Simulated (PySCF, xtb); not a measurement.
C₃H₁₀Si₂, SMILES [SiH3][C@H]1C[C@@H]1[SiH3].

Harmonic wavenumbers (cm⁻¹) from GFN2-xTB (xtb) at its own minimum, in rising order: 74, 83, 122, 184, 264, 305, 516, 537, 549, 550, 702, 712, 779, 782, 785, 789, 792, 807, 895, 949, 971, 1015, 1065, 1084, 1112, 1243, 1246, 1383, 1479, 2246, 2248, 2250, 2253, 2253, 2256, 3008, 3010, 3066, 3068.

What does PBE-D3(BJ)/def2-SVP (PySCF) give at its own minimum? (An estimate is asked for; the answer gives what the named calculation found.)

102, 129, 131, 173, 241, 275, 530, 572, 619, 623, 695, 712, 860, 875, 882, 898, 904, 909, 913, 921, 948, 956, 1025, 1061, 1072, 1182, 1186, 1303, 1417, 2150, 2152, 2161, 2161, 2161, 2164, 3047, 3052, 3055, 3137. Paired by order, the mean absolute difference is 55 cm⁻¹ and the zero-point energies are 67.8 and 67.7 kcal/mol.
